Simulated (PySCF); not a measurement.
ZnMe2(bpy), C12H14N2Zn (singlet state).
Geometry (PBE0-D3(BJ)/def2-SVP, Å), atoms numbered from 1 in this order:
```
atom  x, y, z in Å
Zn1    1.6255   -0.0050    1.1188
C2     0.9760   -0.0580    3.0090
H3    -0.1219    0.0488    3.0700
H4     1.4118    0.7440    3.6306
H5     1.2318   -1.0082    3.5114
C6     3.1900    0.0556   -0.1241
H7     2.8797   -0.0143   -1.1818
H8     3.9115   -0.7609    0.0551
H9     3.7604    0.9962   -0.0204
N10    0.1368    1.3202    0.0839
C11    0.2267    2.6441    0.1291
C12   -0.6814    3.4808   -0.5132
C13   -1.7211    2.8931   -1.2299
C14   -1.8119    1.5068   -1.2773
C15   -0.8556    0.7400   -0.6006
C16   -0.8662   -0.7442   -0.5890
C17   -1.8517   -1.5067   -1.2273
C18   -1.7804   -2.8933   -1.1594
C19   -0.7324   -3.4863   -0.4596
C20    0.2036   -2.6533    0.1467
N21    0.1344   -1.3291    0.0795
H22    1.0639    3.0508    0.7053
H23   -0.5727    4.5648   -0.4511
H24   -2.4572    3.5094   -1.7509
H25   -2.6179    1.0323   -1.8368
H26   -2.6681   -1.0289   -1.7689
H27   -2.5399   -3.5063   -1.6497
H28   -0.6395   -4.5707   -0.3812
H29    1.0461   -3.0639    0.7123
```

Definitions: NICS(0) = −σiso at the ring centroid; NICS(1) = −σiso and NICS(1)zz = −σzz at ±1 Å along the ring normal z. Level: GIAO B3LYP/pcSseg-1 (pcSseg-2 on Zn) (PySCF, non-relativistic, gas phase) on the PBE0-D3(BJ)/def2-SVP geometry, one conformer.

Ring bond lengths (Å): N10–C11 1.328, C11–C12 1.392, C12–C13 1.393, C13–C14 1.390, C14–C15 1.400, C15–N10 1.338; C16–C17 1.400, C17–C18 1.390, C18–C19 1.393, C19–C20 1.392, C20–N21 1.328, N21–C16 1.338.

**Question.** What do the NICS probes read (ppm)?

**Answer.** 
| ring | type | NICS(0) | NICS(1), two faces | NICS(1)zz, two faces | rms pucker (Å) | centre to ring atoms, mean (Å) |
| --- | --- | --- | --- | --- | --- | --- |
| N10–C11–C12–C13–C14–C15 | 6-membered ring with N | -6.3 | -10.0 / -10.0 | -24.0 / -24.0 | 0.00 | 1.37 |
| C16–C17–C18–C19–C20–N21 | 6-membered ring with N | -6.3 | -10.0 / -10.0 | -24.0 / -24.0 | 0.00 | 1.37 |

**Question.** What can be read from them?

**Answer.** 
- N10–C11–C12–C13–C14–C15: mean NICS(1)zz -24.0 ppm, shielded.
- C16–C17–C18–C19–C20–N21: mean NICS(1)zz -24.0 ppm, shielded.

**Question.** How do the values depend on the level or the medium?

**Answer.** 
```
                               level  NICS(0), N10–C11–C12–C13–C14–C15  mean NICS(1)zz, N10–C11–C12–C13–C14–C15  NICS(0), C16–C17–C18–C19–C20–N21  mean NICS(1)zz, C16–C17–C18–C19–C20–N21
B3LYP/pcSseg-1 (pcSseg-2 on Zn), gas                              -6.3                                    -24.0                              -6.3                                    -24.0
  PBE/pcSseg-1 (pcSseg-2 on Zn), gas                              -5.7                                    -22.7                              -5.7                                    -22.7
 PBE0/pcSseg-1 (pcSseg-2 on Zn), gas                              -6.4                                    -24.4                              -6.4                                    -24.4
```

The geometry is the same throughout.

Wall times with 29 atoms in the input: B3LYP/pcSseg-1 Zn:pcSseg-2 NMR shielding, 74 s; PBE/pcSseg-1 Zn:pcSseg-2 NMR shielding, 85 s; PBE0/pcSseg-1 Zn:pcSseg-2 NMR shielding, 1.8 min. They ran on 2 threads of Intel Xeon 6975P-C. This isn't a like-for-like benchmark. The hosts were shared, so the times are rough.
